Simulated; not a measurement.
Correlation energies of CH$_{7}$FO$_{2}$Si$_{2}$ (`O[SiH2]C[SiH](O)F`) by basis set

| atom | x (Å) | y (Å) | z (Å) |
| --- | --- | --- | --- |
| O1 | 0.355 | 1.061 | 1.507 |
| Si2 | -0.544 | -0.333 | 1.344 |
| C3 | -0.875 | -0.490 | -0.477 |
| Si4 | 0.594 | -0.107 | -1.553 |
| O5 | 1.190 | 1.369 | -1.221 |
| F6 | 1.681 | -1.247 | -1.261 |
| H7 | 0.634 | 1.316 | 2.387 |
| H8 | -1.799 | -0.211 | 2.135 |
| H9 | 0.221 | -1.498 | 1.860 |
| H10 | -1.684 | 0.196 | -0.750 |
| H11 | -1.223 | -1.508 | -0.685 |
| H12 | 0.309 | -0.156 | -3.002 |
| H13 | 1.142 | 1.608 | -0.286 |

Total charge 0; spin multiplicity 1. The structure was optimised at the PBE0-D4/def2-TZVP level. It is one conformer, not always the lowest. Frozen core, restricted reference. CBS rows extrapolate triple and quadruple zeta; past MP2 they add the triple-zeta difference.

| basis | HF (Eh) | MP2 corr. |
| --- | --- | --- |
| def2-TZVPP | -869.32957 | -1.14999 |
| def2-QZVPP | -869.36232 | -1.24463 |

Q: Estimate the CCSD correlation energy and the (T) correction in each basis where they were run (hartree).

A: 
```
     basis  CCSD corr.       (T)
def2-TZVPP    -1.18935  -0.04077
 CBS(def2)    -1.35410     as TZ
```

Wall-clock times of runs on this molecule (13 atoms): PBE0-D4/def2-TZVPP single point, 4.8 s; MP2/def2-QZVPP single point, 6 s; PBE0-D4/def2-TZVP relaxation, 35 s. They ran on one NVIDIA H100 GPU, with 2 threads of AMD EPYC 7R13. The hosts and some GPUs were shared with other jobs. The program was a development build.
